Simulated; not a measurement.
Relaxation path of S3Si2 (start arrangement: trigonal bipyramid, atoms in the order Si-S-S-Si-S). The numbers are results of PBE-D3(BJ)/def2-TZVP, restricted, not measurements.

```xyz
5

Si     1.2611     0.0000     0.0000
S     -0.6305     1.0921     0.0000
S     -0.6305    -1.0921     0.0000
Si     0.0000     0.0000     1.7911
S      0.0000     0.0000    -1.7911
```
Charge 0, spin multiplicity 1.

Energy above the end point at the optimiser's evaluations (trial steps that it rejected included):

(evaluation, kcal/mol): (1, 117.67); (2, 87.50); (4, 60.35); (5, 48.59); (6, 30.26); (8, 13.43); (9, 10.61); (11, 0.71); (12, 0.04); (13, 0.03); (15, 0.00); (16, 0.00)

Distances along the way (Å):

```csv
evaluation,S2–S5,S3–S5
1,2.19,2.19
4,2.82,2.82
7,3.45,3.45
10,3.80,3.80
13,3.87,3.87
16,3.88,3.88
```

Outcome: the atoms rearrange to a network that is three-dimensional, 7 bonds (1 S with 1 neighbour, 2 S with 3 neighbours, 1 Si with 3 neighbours, 1 Si with 4 neighbours); minimum (Cs). The multiplicity was held at 1; other spin states were not compared, and one may lie lower. Another start of this set ends 19.2 kcal/mol lower at this level (planar, 5 bonds (3 S with 2 neighbours, 2 Si with 2 neighbours); C2v).
